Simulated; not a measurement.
`C=[N][GeH3]` + `C=C[SiH](O)O` → `O[SiH](O)/C=[CH]\[GeH3]` + `C=N`  (formal exchange of groups at a Ge–N bond)

Isolated molecules relaxed with PBE0-D4/def2-TZVP; ΔE leaves out vibrations. CCSD(T)/CBS is the MP2 limit (def2-TZVPP, def2-QZVPP) plus CCSD(T) − MP2 in def2-TZVPP, frozen cores. This one scheme is used for every species. Functionals use def2-TZVPP. B3LYP here is the variant with VWN-RPA as its local correlation; programs differ in this. For Ge outer-core shells are correlated without core-valence functions, which leaves a few kJ/mol of doubt a bond. Scalar relativity is left out up to krypton. One conformer a species, not always the lowest.

`C=[N][GeH3]`:

Z-matrix (Å, degrees):
```
Ge
N 1 1.863
H 1 1.534 2 107.5
H 1 1.534 2 107.4 3 -118.6
H 1 1.546 2 110.2 3 120.7
C 2 1.258 1 119.3 3 -120.8
H 6 1.097 2 119.6 1 180.0
H 6 1.103 2 125.1 1 0.0
```

`C=C[SiH](O)O`:

Z-matrix (Å, degrees):
```
Si
C 1 1.850
O 1 1.645 2 111.7
O 1 1.645 2 105.0 3 122.8
H 1 1.482 2 113.5 3 -116.0
C 2 1.331 1 123.3 3 -125.4
H 2 1.089 1 118.4 3 54.2
H 3 0.959 1 116.8 2 49.8
H 4 0.958 1 117.3 2 173.4
H 6 1.087 2 122.2 1 179.5
H 6 1.086 2 121.3 1 -0.5
```

`O[SiH](O)/C=[CH]\[GeH3]`:

Z-matrix (Å, degrees):
```
Si
O 1 1.644
C 1 1.851 2 105.1
O 1 1.643 2 113.2 3 121.4
H 1 1.482 2 110.9 3 -123.0
H 2 0.958 1 118.5 3 165.9
C 3 1.336 1 127.9 2 -9.7
H 3 1.093 1 115.2 2 170.2
H 4 0.959 1 117.2 2 -65.5
Ge 7 1.958 3 129.3 1 -1.1
H 7 1.091 3 117.6 1 179.6
H 10 1.543 7 105.5 3 -172.5
H 10 1.534 7 112.1 3 70.1
H 10 1.534 7 112.2 3 -54.9
```

`C=N`:

```xyz
5

C    -0.145   -0.273    0.237
N     0.321    0.874    0.004
H    -0.292   -1.056   -0.516
H    -0.430   -0.528    1.260
H     0.547    0.983   -0.985
```

```csv
level,ΔE (kJ/mol),difference from CCSD(T)/CBS
r2SCAN-D4,19.3,2.7
PBE0-D4,15.5,-1.1
B3LYP-D4,18.5,1.9
ωB97X-V,18.9,2.3
ωB97M-V,17.2,0.6
PBE,19.9,3.3
PBE0,19.7,3.1
B3LYP,25.7,9.1
HF/def2-TZVPP,31.8,15.2
MP2/def2-TZVPP,18.7,2.1
SCS-MP2/def2-TZVPP,20.7,4.1
CCSD/def2-TZVPP,17.6,1.0
MP2/def2-QZVPP,19.4,2.8
SCS-MP2/def2-QZVPP,21.5,4.9
MP2/CBS(def2),19.1,2.5
CCSD/CBS(def2),18.0,1.4
CCSD(T)/CBS,16.6,0
```

Largest T1 diagnostic among the species: 0.013.

In def2-TZVPP, CCSD(T) changes the Hartree–Fock value by −15.6 kJ/mol (the triples alone add −1.4 kJ/mol) and MP2 changes it by −13.1 kJ/mol. The D4 term adds −7.2 kJ/mol with B3LYP and −4.2 kJ/mol with PBE0; it sums over pairs of atoms, weighted by their polarisabilities, and B3LYP, whose exchange is more repulsive, gets the larger term.

CCSD(T)/CBS has its own doubt, a few kJ/mol and more with outer-core shells, so smaller differences from it don't rank the levels.

Wall times of runs on species here (5 to 14 atoms): PBE0-D4/def2-TZVPP single point (4 runs), 0.8 to 2.7 s each on 2 to 4 threads, plus one NVIDIA H100 GPU for one of the runs; wB97X-V/def2-TZVPP single point (4 runs), 3 to 7 s each on 2 to 4 threads, plus one NVIDIA H100 GPU for one of the runs; CCSD(T)/def2-QZVPP single point, 21 s on 2 threads; PBE0-D4/def2-TZVP vibrational analysis (3 runs), 11 s to 2.1 min each on 2 to 4 threads. They ran on various AMD EPYC, Arm Neoverse and Intel Xeon processors (where recorded). Some hosts and some GPUs were shared, and the program was a development build.
